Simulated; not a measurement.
## Nudged elastic band run: ClH$_{5}$OSi$_{2}$

Input:

```yaml
crystal:
  periodic: [false, false, false]
  atoms:
    - { symbol: Si, position_ang: [0.286752, -0.028249, 0.051925] }
    - { symbol: Cl, position_ang: [0.491862, 0.415949, 2.083759] }
    - { symbol: H, position_ang: [1.634088, 0.033971, -0.57452] }
    - { symbol: H, position_ang: [-0.668239, 0.970672, -0.507679] }
    - { symbol: O, position_ang: [-0.294274, -1.57935, -0.134406] }
    - { symbol: Si, position_ang: [-1.589965, -2.466866, 0.506095] }
    - { symbol: H, position_ang: [-1.279255, -2.881989, 1.907562] }
    - { symbol: H, position_ang: [-2.836408, -1.635283, 0.487174] }
    - { symbol: H, position_ang: [-1.755562, -3.664154, -0.368512] }
basis:
  gaussian: { orbitals: cc-pVDZ }
hamiltonian:
  xc: r2scan
neb:
  order_check: false
  images: 7
  f_tol: 0.03
  max_iterations: 60
  spring: 0.1
  final_atoms:
    - { symbol: Si, position_ang: [0.20923289, -0.2317958, -0.59610119] }
    - { symbol: Cl, position_ang: [1.46340049, 0.93099638, 1.8630938] }
    - { symbol: H, position_ang: [1.60062641, 0.47494914, 0.55900919] }
    - { symbol: H, position_ang: [-1.1099223, 0.55364568, -0.45780963] }
    - { symbol: O, position_ang: [-0.28014632, -1.77457083, -0.15838369] }
    - { symbol: Si, position_ang: [-1.68591022, -2.53283814, 0.43775875] }
    - { symbol: H, position_ang: [-1.40485127, -2.99634933, 1.829236] }
    - { symbol: H, position_ang: [-2.82449808, -1.56060757, 0.42376595] }
    - { symbol: H, position_ang: [-1.9789326, -3.69872851, -0.44917117] }
  initial_path:
    images:
      - { positions_ang: [[0.286752, -0.028249, 0.051925], [0.491862, 0.415949, 2.083759], [1.634088, 0.033971, -0.57452], [-0.668239, 0.970672, -0.507679], [-0.294274, -1.57935, -0.134406], [-1.589965, -2.466866, 0.506095], [-1.279255, -2.881989, 1.907562], [-2.836408, -1.635283, 0.487174], [-1.755562, -3.664154, -0.368512]] }
      - { positions_ang: [[0.21479797, -0.02251614, 0.03442303], [0.68352847, 0.32050828, 2.04824227], [1.6390898, 0.02588427, -0.40351136], [-0.67346661, 1.02174626, -0.51329799], [-0.41700385, -1.53164529, -0.2400268], [-1.6098872, -2.45897881, 0.48329916], [-1.27664248, -2.72716249, 1.88269672], [-2.90058766, -1.76174236, 0.43507352], [-1.67082945, -3.70139272, -0.27550056]] }
      - { positions_ang: [[0.14284394, -0.01678328, 0.01692106], [0.87519495, 0.22506757, 2.01272554], [1.6440916, 0.01779755, -0.23250272], [-0.67869422, 1.07282052, -0.51891698], [-0.5397337, -1.48394058, -0.34564759], [-1.62980939, -2.45109163, 0.46050333], [-1.27402996, -2.57233599, 1.85783145], [-2.96476732, -1.88820171, 0.38297304], [-1.5860969, -3.73863144, -0.18248911]] }
      - { positions_ang: [[0.07088992, -0.01105042, -0.00058091], [1.06686142, 0.12962685, 1.9772088], [1.6490934, 0.00971082, -0.06149408], [-0.68392183, 1.12389478, -0.52453597], [-0.66246355, -1.43623588, -0.45126839], [-1.64973159, -2.44320444, 0.43770749], [-1.27141743, -2.41750948, 1.83296617], [-3.02894699, -2.01466107, 0.33087255], [-1.50136435, -3.77587016, -0.08947767]] }
      - { positions_ang: [[-0.00106411, -0.00531756, -0.01808288], [1.2585279, 0.03418614, 1.94169207], [1.6540952, 0.0016241, 0.10951456], [-0.68914945, 1.17496904, -0.53015496], [-0.7851934, -1.38853117, -0.55688919], [-1.66965378, -2.43531726, 0.41491166], [-1.26880491, -2.26268298, 1.8081009], [-3.09312665, -2.14112042, 0.27877207], [-1.4166318, -3.81310889, 0.00353377]] }
      - { positions_ang: [[0.05151014, -0.06193712, -0.16258746], [1.30974605, 0.2583887, 1.9220425], [1.640728, 0.11995536, 0.22188822], [-0.79434266, 1.0196382, -0.51206863], [-0.65893163, -1.48504109, -0.45726282], [-1.67371789, -2.45969748, 0.42062343], [-1.3028165, -2.44609957, 1.81338467], [-3.02596951, -1.99599221, 0.31502054], [-1.557207, -3.78451379, -0.10964247]] }
      - { positions_ang: [[0.10408439, -0.11855668, -0.30709204], [1.3609642, 0.48259126, 1.90239294], [1.6273608, 0.23828662, 0.33426187], [-0.89953587, 0.86430736, -0.49398229], [-0.53266986, -1.581551, -0.35763644], [-1.677782, -2.4840777, 0.42633521], [-1.33682809, -2.62951616, 1.81866845], [-2.95881236, -1.850864, 0.35126901], [-1.6977822, -3.7559187, -0.2228187]] }
      - { positions_ang: [[0.15665864, -0.17517624, -0.45159662], [1.41218234, 0.70679382, 1.88274337], [1.6139936, 0.35661788, 0.44663553], [-1.00472909, 0.70897652, -0.47589596], [-0.40640809, -1.67806092, -0.25801007], [-1.68184611, -2.50845792, 0.43204698], [-1.37083968, -2.81293274, 1.82395223], [-2.89165522, -1.70573578, 0.38751748], [-1.8383574, -3.72732361, -0.33599494]] }
      - { positions_ang: [[0.20923289, -0.2317958, -0.59610119], [1.46340049, 0.93099638, 1.8630938], [1.60062641, 0.47494914, 0.55900919], [-1.1099223, 0.55364568, -0.45780963], [-0.28014632, -1.77457083, -0.15838369], [-1.68591022, -2.53283814, 0.43775875], [-1.40485127, -2.99634933, 1.829236], [-2.82449808, -1.56060757, 0.42376595], [-1.9789326, -3.69872851, -0.44917117]] }
```

Run as:

```bash
$ dft run input.yaml --threads 2 --pin off --max-ram 3072MiB --backend cpu --events-out ev --progress --plain --runs-dir out
```

Output, in part (warnings, iteration lines, the closing report on the highest movable image, with atoms numbered from 0):

```
NEB end point (image 0): max|allowed force component| = 2.533e-2 eV/Å (the criterion of neb.relax_end_points is 1.000e-2)
NEB end point (image 8): max|allowed force component| = 1.811e-2 eV/Å (the criterion of neb.relax_end_points is 1.000e-2)
NEB iter   1: max|band force component| = 4.998e0 eV/Å  barrier→ = 3.3543 eV  barrier← = 0.5062 eV  Δτ_max = 0.2000 Å  (243 SCF iters)
NEB iter   2: max|band force component| = 2.138e0 eV/Å  barrier→ = 2.8991 eV  barrier← = 0.0509 eV  Δτ_max = 0.2000 Å  (207 SCF iters)
NEB iter   3: max|band force component| = 2.755e0 eV/Å  barrier→ = 2.8676 eV  barrier← = 0.0194 eV  Δτ_max = 0.0997 Å  (206 SCF iters)
NEB iter   4: max|band force component| = 1.588e0 eV/Å  barrier→ = 2.8618 eV  barrier← = 0.0136 eV  Δτ_max = 0.1002 Å  (201 SCF iters)
NEB iter   5: max|band force component| = 6.941e-1 eV/Å  barrier→ = 2.8605 eV  barrier← = 0.0123 eV  Δτ_max = 0.2000 Å  (196 SCF iters)
NEB iter   6: max|band force component| = 1.342e0 eV/Å  barrier→ = 2.8611 eV  barrier← = 0.0129 eV  Δτ_max = 0.1009 Å  (196 SCF iters)
NEB iter   7: max|band force component| = 4.966e-1 eV/Å  barrier→ = 2.8614 eV  barrier← = 0.0132 eV  CI = image 7  Δτ_max = 0.1987 Å  (190 SCF iters)
NEB iter   8: max|band force component| = 4.863e-1 eV/Å  barrier→ = 2.8599 eV  barrier← = 0.0117 eV  CI = image 7  Δτ_max = 0.2000 Å  (195 SCF iters)
NEB iter   9: max|band force component| = 3.337e-1 eV/Å  barrier→ = 2.8589 eV  barrier← = 0.0107 eV  CI = image 7  Δτ_max = 0.1706 Å  (199 SCF iters)
NEB iter  10: max|band force component| = 3.322e-1 eV/Å  barrier→ = 2.8579 eV  barrier← = 0.0098 eV  CI = image 7  Δτ_max = 0.1122 Å  (197 SCF iters)
NEB iter  11: max|band force component| = 1.745e-1 eV/Å  barrier→ = 2.8576 eV  barrier← = 0.0094 eV  CI = image 7  Δτ_max = 0.0896 Å  (191 SCF iters)
NEB iter  12: max|band force component| = 1.239e-1 eV/Å  barrier→ = 2.8573 eV  barrier← = 0.0091 eV  CI = image 7  Δτ_max = 0.0491 Å  (185 SCF iters)
NEB iter  13: max|band force component| = 1.161e-1 eV/Å  barrier→ = 2.8572 eV  barrier← = 0.0090 eV  CI = image 7  Δτ_max = 0.0462 Å  (184 SCF iters)
NEB iter  14: max|band force component| = 5.297e-2 eV/Å  barrier→ = 2.8571 eV  barrier← = 0.0090 eV  CI = image 7  Δτ_max = 0.0337 Å  (182 SCF iters)
NEB iter  15: max|band force component| = 6.043e-2 eV/Å  barrier→ = 2.8571 eV  barrier← = 0.0089 eV  CI = image 7  Δτ_max = 0.0169 Å  (182 SCF iters)
NEB iter  16: max|band force component| = 4.509e-2 eV/Å  barrier→ = 2.8571 eV  barrier← = 0.0089 eV  CI = image 7  Δτ_max = 0.0169 Å  (182 SCF iters)
NEB iter  17: max|band force component| = 2.163e-2 eV/Å  barrier→ = 2.8571 eV  barrier← = 0.0089 eV  CI = image 7  Δτ_max = 0.0000 Å  (379 SCF iters)
Total energy: -30403.26821914 eV, -1117.2994989781 hartree
Atom 0 at     0.235922    -0.196311    -0.542651 Å, force     0.001230     0.004316     0.000278 eV/Å
Atom 1 at     1.269357     0.760044     1.836980 Å, force    -0.001479     0.000138     0.000582 eV/Å
Atom 2 at     1.560126     0.376463     0.427251 Å, force     0.000112    -0.000475    -0.001311 eV/Å
Atom 3 at    -1.034737     0.641752    -0.416497 Å, force     0.000546    -0.000228    -0.000501 eV/Å
Atom 4 at    -0.268944    -1.747626    -0.180438 Å, force    -0.001614    -0.004977     0.000934 eV/Å
Atom 5 at    -1.658048    -2.504231     0.452634 Å, force     0.001389     0.001289    -0.000625 eV/Å
Atom 6 at    -1.358828    -2.936806     1.849172 Å, force     0.000314    -0.000455    -0.000035 eV/Å
Atom 7 at    -2.803946    -1.541907     0.434069 Å, force     0.000116     0.000243     0.000644 eV/Å
Atom 8 at    -1.951903    -3.686677    -0.409122 Å, force    -0.000614     0.000149     0.000034 eV/Å
Dipole moment:    -0.328211    -0.210560    -0.313222 e Å
```

It converged. Another band between the same ends (7 images) ends at a top of the same energy, where a vibrational analysis finds 1 clearly imaginary mode. The orbitals stay closed-shell, which can raise the energy where a bond breaks towards radicals; this wasn't checked here.

Final band (atoms are numbered from 1 in the order of the input):

```tsv
image	path coordinate (Å)	energy (kcal/mol)	Si1–Cl2 (Å)	Si1–H3 (Å)	Cl2–H3 (Å)
0	0.00	0.0	2.09	1.49	2.92
1	0.24	0.0	2.09	1.49	2.91
2	0.48	0.7	2.09	1.48	2.82
3	0.74	5.2	2.10	1.48	2.61
4	1.03	18.1	2.18	1.46	2.32
5	1.35	41.7	2.35	1.47	2.04
6	1.67	61.2	2.56	1.55	1.77
7	2.00	65.9	2.77	1.74	1.49
8	2.36	65.7	3.00	1.94	1.39
```

The run took 7.7 min on 2 threads of Arm Neoverse V1, with other jobs on the host, peak memory 0.16 GiB.
